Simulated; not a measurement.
Values are calculated unless marked as measured or tabulated.
Isoelectronic series with 50 electrons, each ion in its NIST ground configuration. Code: a radial shooting solver on a logarithmic mesh with Libxc functionals. Model: non-relativistic Kohn-Sham, PBE, spin-polarised, spherical densities, point nucleus; open shells are filled with parallel spins first (spin-orbit coupling, left out, can overturn this in heavy ions). Total energies (hartree) and orbital eigenvalues (eV) (* marks an orbital that is empty in some or all of the ions):

ion	configuration	E (hartree)	5p down*	5p up*	5s down*	5s up*	4d down
Sn	[Kr] 4d10 5s2 5p2	-6024.87576	-2.9466	-4.2306	-9.0300	-10.2470	-27.0358
Ce8+	[Kr] 4d10 5s2 5p2	-8553.7035	-112.9281	-115.7056	-130.0732	-132.8135	-223.6439
Dy16+	[Kr] 4d10 4f4	-11560.5446	-288.0980	-290.6410	-314.3956	-317.0407	-496.2536
W24+	[Kr] 4d10 4f4	-15044.0545	-547.7057	-550.3334	-584.3837	-587.0790	-914.7148
Pb32+	[Kr] 4d10 4f4	-19000.9139	-879.3225	-882.1636	-926.3671	-929.2411	-1445.802
Th40+	[Kr] 4d10 4f4	-23430.5929	-1281.939	-1285.047	-1339.354	-1342.461	-2087.757
Cf48+	[Kr] 4d10 4f4	-28332.8153	-1755.067	-1758.468	-1822.863	-1826.229	-2839.807

Timing: 7 timed runs behind this needed 0.18 to 0.2 s of wall time each (median 0.19 s), on one thread (processor not recorded).
